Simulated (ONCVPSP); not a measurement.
hydrogen (H) ONCV: all-electron and pseudo phase curves

* Element: H (Z = 1)
* Generator: ONCVPSP 4.0.1
* Type: optimised norm-conserving Vanderbilt (ONCV)
* Functional: revPBE
* Relativity: scalar-relativistic
* Frozen core: none
* Valence charge: 1
* Reference configuration: 1s1
* Partial waves: 1s: rc 1.35 bohr, ncon 3, nbas 8, qcut 5.7 1/bohr, 2 projectors, debl 3 Ha; p scattering state at 0.09 Ha: rc 1.15 bohr, ncon 4, nbas 8, qcut 8.6 1/bohr, 1 projector
* Local potential: polynomial inside 0.75 bohr (lpopt 5, dvloc0 2 Ha)
* Core correction: none

The phase is arctan(r·R′/R) of the radial function R(r), unwrapped; energies in Ha, scanned from -2 to 5 Ha. A pole is an energy at which the radial function vanishes at the test radius. The pseudo phase is shifted by a multiple of π to meet the all-electron one at the reference energy, and phase errors are pseudo minus all-electron; the curves can meet again beyond the range given. Levels narrower than the energy grid can be missing from the lists of poles.

Q: For each channel, where are the poles, and over which energies does the pseudopotential scatter like the atom?

A:

```tsv
channel	radius (bohr)	reference energy (Ha)	poles, all-electron	poles, pseudo	unbroken range about the reference energy with phases within 0.05 rad	phase error 1 Ha above the reference energy (rad)
s	1.37	-0.24	0.99	0.99	the whole range	+0.000
p	1.16	0.09	none	none	the whole range	+0.000
```

Phases in the s channel:

| E (Ha) | all-electron | pseudo |
| --- | --- | --- |
| -1.98 | 0.888 | 0.888 |
| -1.80 | 0.818 | 0.819 |
| -1.62 | 0.730 | 0.731 |
| -1.44 | 0.617 | 0.617 |
| -1.26 | 0.467 | 0.468 |
| -1.08 | 0.272 | 0.272 |
| -0.90 | 0.026 | 0.026 |
| -0.72 | -0.256 | -0.256 |
| -0.54 | -0.539 | -0.539 |
| -0.36 | -0.785 | -0.785 |
| -0.18 | -0.981 | -0.981 |
| 0.00 | -1.133 | -1.133 |
| 0.18 | -1.251 | -1.251 |
| 0.36 | -1.344 | -1.344 |
| 0.54 | -1.421 | -1.421 |
| 0.72 | -1.486 | -1.486 |
| 0.90 | -1.544 | -1.543 |
| 1.08 | -1.595 | -1.595 |
| 1.26 | -1.644 | -1.644 |
| 1.44 | -1.692 | -1.692 |
| 1.62 | -1.740 | -1.740 |
| 1.80 | -1.791 | -1.791 |
| 1.98 | -1.846 | -1.846 |
| 2.16 | -1.909 | -1.909 |
| 2.34 | -1.981 | -1.981 |
| 2.52 | -2.070 | -2.070 |
| 2.70 | -2.181 | -2.181 |
| 2.88 | -2.325 | -2.325 |
| 3.06 | -2.514 | -2.514 |
| 3.24 | -2.758 | -2.758 |
| 3.42 | -3.050 | -3.049 |
| 3.60 | -3.352 | -3.350 |
| 3.78 | -3.620 | -3.617 |
| 3.96 | -3.831 | -3.828 |
| 4.14 | -3.991 | -3.987 |
| 4.32 | -4.111 | -4.107 |
| 4.50 | -4.203 | -4.199 |
| 4.68 | -4.275 | -4.271 |
| 4.86 | -4.332 | -4.329 |

The ONCVPSP run behind this needed 1.2 s on one thread (processor not recorded).
